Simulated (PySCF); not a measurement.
**Two-component Hartree-Fock for Hs⁶⁶⁺ (hassium, charge +66)**

Start: [Kr] 4d6; 4d3/2 filled at m_j = -3/2, -1/2, +1/2, +3/2; 4d5/2 filled at m_j = +3/2, +5/2. Calculated with PySCF 2.14 in an even-tempered Gaussian basis (15 s from 13 bohr⁻², ratio 2.8; 14 p from 17 bohr⁻², ratio 2.8; 9 d from 17 bohr⁻², ratio 2.8; 3 f from 65 bohr⁻², ratio 3): generalised Hartree-Fock with the X2C-1e Hamiltonian and a Gaussian nucleus; one run each with spin-orbit coupling (SO) switched off, then screened by Boettger's factors.

```
spinor shell  electrons  ε, spin-free (eV)  ε, screened SO (eV)  weight of nominal j (screened SO)  rms radius, screened SO (bohr)
       1s1/2          2          -178364.5            -178117.9                              1.000                          0.0116
       2s1/2          2           -39057.5             -38973.2                              1.000                          0.0475
       2p1/2          2           -31176.3             -37932.2                              1.000                          0.0390
       2p3/2          4           -31176.3             -29117.6                              1.000                          0.0509
       3s1/2          2           -13285.7             -13254.5                              1.000                           0.122
       3p1/2          2           -11124.9             -12781.2                              1.000                           0.114
       3p3/2          4           -11124.9             -10589.8                              1.000                           0.137
       3d3/2          4            -9676.5              -9906.3                              1.000                           0.117
       4s1/2          2            -6091.9              -6080.2                              1.000                           0.254
       4p1/2          2            -5319.3              -5881.7                              1.000                           0.248
       4p3/2          4            -5319.3              -5133.0                              1.000                           0.283
       4d3/2          4            -4766.6              -4837.6                              0.999                           0.267
       4d5/2          2            -4766.6              -4702.7                              0.999                           0.276
```

Problem. Where does 3d5/2 lie, and what is the 3d spin-orbit splitting (screened SO)?

Solution. At -9501.2 eV, 405.10 eV above 3d3/2.

| quantity | spin-free | screened SO |
| --- | --- | --- |
| E (hartree) | -38831.22331 | -39115.05625 |
| M_J | 4 | 4 |
| ⟨J²⟩ | 20.000 | 20.001 |
| ⟨L²⟩ | 6.000 | 14.405 |
| ⟨S²⟩ | 6.000 | 3.027 |

Each row is a mean over spinors that exchange with the open shell spreads, by up to 32.392 eV (4p3/2).

Breit and QED terms are absent; they matter most for the inner s and p1/2 levels.

Densities and radii are taken from the X2C orbitals without a picture-change correction, which distorts them close to the nucleus.

Without spin-orbit coupling the j labels of p, d and f shells carry no meaning; the spin-free column gives the mean over the occupied spinors of each nl shell.

Time and hardware: of two timed runs behind this, the shorter took 7.5 s of wall time and the longer 15 s, on one thread of Intel Xeon Platinum 8375C. The hosts were shared with other jobs. Work shared with other runs, such as the integrals, isn't counted.
